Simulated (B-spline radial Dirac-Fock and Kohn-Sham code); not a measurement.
## How the binding energies of Rn⁴⁶⁺ add up

System: radon as Rn⁴⁶⁺, configuration [Kr] 4d4; nuclear rms radius 5.6915 fm (A = 222).

The run's input, task.json:

```json
{"items": [{
  "Z": 86,
  "q": 46,
  "cfg": [[1, 0, 2], [2, 0, 2], [2, 1, 6], [3, 0, 2], [3, 1, 6], [3, 2, 10], [4, 0, 2], [4, 1, 6], [4, 2, 4]],
  "A": 222,
  "rrms": 5.6915,
  "do": ["binding"]
}]}
```

Command: `python xray_run.py task.json out`

These are calculated numbers from a radial B-spline solver; the model is relaxed Dirac-Fock hole states (ΔSCF) with Breit and QED corrections and a finite nucleus. The model has no electron correlation. Energies are counted from the vacuum level.

All terms are in eV, carry their sign (relaxation lowers the binding energy) and add up to the binding energy; ⟨r⟩ is the mean radius of the orbital in the initial state.

```
subshell  −ε (Koopmans)  relaxation    Breit      QED  binding energy  ⟨r⟩ (bohr)
       K       101327.2      -66.03  -382.24  -201.79        100677.1       0.015
      L1        20444.5      -27.58   -46.84   -32.02         20338.1       0.062
      L2        19725.7      -32.65   -76.28    -1.55         19615.3       0.051
      L3        16969.7      -28.03   -43.28    -3.85         16894.6       0.060
      M1         6718.4       -7.34    -9.85    -7.69          6693.5       0.161
      M2         6399.6       -8.30   -16.01    -0.59          6374.7       0.151
      M3         5752.5       -6.90    -8.75    -1.05          5735.8       0.167
      M4         5247.7       -9.06    -7.30     0.56          5231.9       0.145
      M5         5113.0       -8.48    -4.96     0.21          5099.7       0.150
      N1         3038.5       -1.14    -3.07    -2.42          3031.9       0.328
      N2         2889.9       -1.26    -4.87    -0.17          2883.6       0.324
      N3         2685.6       -1.03    -2.62    -0.33          2681.6       0.348
    N4,5         2445.2       -1.13    -1.60     0.10          2442.6       0.343
```

For the deepest level, K (1s), the Breit terms make up -0.380 % of the binding energy, QED -0.200 % and orbital relaxation -0.066 %.

Spin-orbit splittings: 2p 2720.7 eV, 3p 638.9 eV, 3d 132.2 eV, 4p 202.0 eV.

Going to the tabulated ground configuration of the next ion removes an electron from N4,5 (4d), computed at 2442.6 eV. NIST lists 2467 ± 4 eV as the ionisation energy of this species (theoretical), +24.43 eV from the computed value. Where a p, d or f shell is open in either ion the computed value averages over both j values and all terms, while the table refers to the lowest levels; that difference holds spin-orbit splitting (largest in heavy or highly charged ions), term energies where several electrons share open shells, and correlation, and it can reach 10 % or more.
